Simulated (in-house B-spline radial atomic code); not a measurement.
The outermost shell (largest non-relativistic mean radius) with and without relativity; Dirac values are averaged over j. Computed with an all-electron radial atomic-structure program (B-spline basis): non-relativistic Hartree-Fock and Dirac-Hartree-Fock, averages of the configuration (point nuclei without relativity, finite nuclei with it).

For ions that NIST doesn't list, the configuration is carried over from the isoelectronic series.

```json
{"ion": "Bh5+", "configuration": "[Rn] 5f14 6d2", "outermost shell": "6d", "radius non-relativistic (bohr)": "1.7203", "radius Dirac (bohr)": "1.7571", "radius change (%)": "2.1381", "level non-relativistic (eV)": "-62.408", "level Dirac (eV)": "-59.768", "spin-orbit splitting (eV)": "2.1419"}
{"ion": "Hs5+", "configuration": "[Rn] 5f14 6d3", "outermost shell": "?", "radius non-relativistic (bohr)": "?", "radius Dirac (bohr)": "?", "radius change (%)": "?", "level non-relativistic (eV)": "?", "level Dirac (eV)": "?", "spin-orbit splitting (eV)": "?"}
{"ion": "Mt5+", "configuration": "[Rn] 5f14 6d4", "outermost shell": "6d", "radius non-relativistic (bohr)": "1.6164", "radius Dirac (bohr)": "1.6479", "radius change (%)": "1.9517", "level non-relativistic (eV)": "-67.403", "level Dirac (eV)": "-64.594", "spin-orbit splitting (eV)": "2.7988"}
{"ion": "Ds5+", "configuration": "[Rn] 5f14 6d5", "outermost shell": "?", "radius non-relativistic (bohr)": "?", "radius Dirac (bohr)": "?", "radius change (%)": "?", "level non-relativistic (eV)": "?", "level Dirac (eV)": "?", "spin-orbit splitting (eV)": "?"}
{"ion": "Rg5+", "configuration": "[Rn] 5f14 6d5 7s1", "outermost shell": "7s", "radius non-relativistic (bohr)": "2.5009", "radius Dirac (bohr)": "2.0653", "radius change (%)": "-17.416", "level non-relativistic (eV)": "-51.361", "level Dirac (eV)": "-63.477", "spin-orbit splitting (eV)": "-"}
{"ion": "Cn5+", "configuration": "[Rn] 5f14 6d5 7s2", "outermost shell": "7s", "radius non-relativistic (bohr)": "2.4167", "radius Dirac (bohr)": "1.9974", "radius change (%)": "-17.353", "level non-relativistic (eV)": "-53.482", "level Dirac (eV)": "-66.077", "spin-orbit splitting (eV)": "-"}
{"ion": "Fl5+", "configuration": "[Rn] 5f14 6d7 7s2", "outermost shell": "7s", "radius non-relativistic (bohr)": "2.3397", "radius Dirac (bohr)": "1.9001", "radius change (%)": "-18.791", "level non-relativistic (eV)": "-55.345", "level Dirac (eV)": "-70.097", "spin-orbit splitting (eV)": "-"}
{"ion": "Mc5+", "configuration": "[Rn] 5f14 6d9 7s1", "outermost shell": "?", "radius non-relativistic (bohr)": "?", "radius Dirac (bohr)": "?", "radius change (%)": "?", "level non-relativistic (eV)": "?", "level Dirac (eV)": "?", "spin-orbit splitting (eV)": "?"}
{"ion": "Lv5+", "configuration": "[Rn] 5f14 6d10 7s1", "outermost shell": "7s", "radius non-relativistic (bohr)": "2.3092", "radius Dirac (bohr)": "1.8219", "radius change (%)": "-21.103", "level non-relativistic (eV)": "-55.853", "level Dirac (eV)": "-73.647", "spin-orbit splitting (eV)": "-"}
{"ion": "Ts5+", "configuration": "[Rn] 5f14 6d10 7s2", "outermost shell": "7s", "radius non-relativistic (bohr)": "2.2381", "radius Dirac (bohr)": "1.7676", "radius change (%)": "-21.022", "level non-relativistic (eV)": "-57.989", "level Dirac (eV)": "-76.443", "spin-orbit splitting (eV)": "-"}
{"ion": "Og5+", "configuration": "[Rn] 5f14 6d10 7s2 7p1", "outermost shell": "7p", "radius non-relativistic (bohr)": "2.369", "radius Dirac (bohr)": "2.1829", "radius change (%)": "-7.855", "level non-relativistic (eV)": "-53.132", "level Dirac (eV)": "-57.532", "spin-orbit splitting (eV)": "14.746"}
```

Task: Fill in the row of Hs5+.

Result: outermost shell: 6d; radius non-relativistic (bohr): 1.6663; radius Dirac (bohr): 1.7004; radius change (%): 2.0426; level non-relativistic (eV): -64.906; level Dirac (eV): -62.18; spin-orbit splitting (eV): 2.4599.

Task: Fill in the row of Ds5+.

Result: outermost shell: 6d; radius non-relativistic (bohr): 1.57; radius Dirac (bohr): 1.5993; radius change (%): 1.8664; level non-relativistic (eV): -69.902; level Dirac (eV): -67.01; spin-orbit splitting (eV): 3.159.

Task: Fill in the row of Mc5+.

Result: outermost shell: 7s; radius non-relativistic (bohr): 2.3436; radius Dirac (bohr): 1.8667; radius change (%): -20.348; level non-relativistic (eV): -54.996; level Dirac (eV): -71.531.

Timing: 22 timed runs behind this took 0.1 to 2.1 s of wall time each (median 0.82 s), on one thread (processor not recorded).
